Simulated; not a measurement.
A nudged elastic band was laid between two geometries of C₃H₁₁FSi₂ (17 atoms, charge 0, multiplicity 1).

These are results of RKS B3LYP-D4/6-31G* in the program, not measurements.

```json
{
 "movable images": "5",
 "climbing image": "yes",
 "spring": "5.0 eV/Å²",
 "optimiser": "quadratic models (default)",
 "start path": "IDPP",
 "force threshold": "0.05 eV/Å",
 "iteration limit": "60",
 "end points": "relaxed"
}
```

Image 0:

```xyz
17
Properties=species:S:1:pos:R:3
C -1.301 -1.104 -0.302
C -0.021 -0.677 0.406
C 0.835 -1.869 0.813
F -0.418 -0.024 1.616
Si 0.957 0.680 -0.547
Si -0.240 2.687 -0.368
H -1.873 -1.782 0.342
H -1.071 -1.628 -1.236
H -1.936 -0.244 -0.538
H 1.200 -2.405 -0.071
H 1.701 -1.549 1.402
H 0.245 -2.568 1.419
H 2.309 0.818 0.064
H 1.139 0.268 -1.970
H -1.679 2.448 -0.670
H 0.270 3.707 -1.327
H -0.135 3.239 1.008
```

Image 6:

```xyz
17
Properties=species:S:1:pos:R:3
C -0.901 -1.895 -0.675
C -0.392 -0.682 0.092
C 0.512 -1.075 1.255
F -1.540 -0.044 0.662
Si 0.371 0.674 -1.041
Si 0.377 2.693 0.150
H -1.396 -2.595 0.010
H -0.072 -2.422 -1.162
H -1.621 -1.602 -1.445
H 1.411 -1.585 0.891
H 0.823 -0.201 1.835
H -0.023 -1.757 1.927
H 1.749 0.274 -1.454
H -0.458 0.793 -2.273
H -1.001 3.240 0.264
H 1.235 3.712 -0.518
H 0.908 2.470 1.523
```

Question: What changes between the two ends?

Answer: No bond is made or broken. The dihedral F4–C2–Si5–H13 goes from 77 to 167°. The two ends are copies of one structure, up to a mirror image or an exchange of like atoms.

Question: Give the energies along the band, and the barrier.

Answer: It converged. The highest image is number 3 of 0 to 6, 4.4 kJ/mol above the ends, which have the same energy within 2 meV. A vibrational analysis at the climbing image gives one clearly imaginary mode, 45i cm⁻¹: a first-order saddle point.

| image | path coordinate (Å) | energy (kJ/mol) | dihedral F4–C2–Si5–H13 (°) |
| --- | --- | --- | --- |
| 0 | 0.00 | 0.0 | 77 |
| 1 | 0.89 | 1.3 | 91 |
| 2 | 1.78 | 3.4 | 106 |
| 3 | 2.68 | 4.4 | 122 |
| 4 | 3.58 | 3.3 | 137 |
| 5 | 4.48 | 1.2 | 152 |
| 6 | 5.38 | 0.0 | 167 |

Question: What is the geometry of the highest image?

Answer: 
```xyz
17
Properties=species:S:1:pos:R:3:forces:R:3
C -1.170 -1.540 -0.551 -0.02 -0.01 -0.01
C -0.215 -0.673 0.260 0.00 -0.01 0.00
C 0.743 -1.506 1.103 0.01 -0.01 0.02
F -1.025 0.060 1.182 -0.01 0.01 0.01
Si 0.695 0.650 -0.821 0.02 0.02 -0.02
Si 0.035 2.773 -0.085 0.00 0.00 -0.01
H -1.719 -2.219 0.114 0.00 0.00 0.00
H -0.623 -2.142 -1.285 0.00 0.00 0.00
H -1.899 -0.926 -1.090 0.00 0.00 0.00
H 1.403 -2.105 0.466 0.00 0.00 0.00
H 1.370 -0.867 1.734 0.00 0.00 0.00
H 0.179 -2.184 1.754 0.00 0.00 0.00
H 2.172 0.476 -0.696 0.00 0.00 0.00
H 0.350 0.452 -2.259 0.00 0.00 0.00
H -1.433 2.950 -0.235 0.00 -0.01 0.00
H 0.716 3.827 -0.892 -0.01 0.01 0.01
H 0.402 2.973 1.342 0.00 -0.01 0.00
```

Question: What are the harmonic wavenumbers there?

Answer: 45i, 103, 148, 235, 244, 245, 292, 352, 357, 372, 409, 443, 538, 592, 604, 712, 786, 861, 899, 941, 949, 950, 956, 958, 1034, 1178, 1213, 1233, 1431, 1447, 1502, 1516, 1518, 1538, 2212, 2222, 2227, 2247, 2257, 3044, 3048, 3112, 3117, 3126, 3129 cm⁻¹.

Run time: 2.2 min on 2 threads of Arm Neoverse V1 (shared host), peak memory 0.32 GiB.
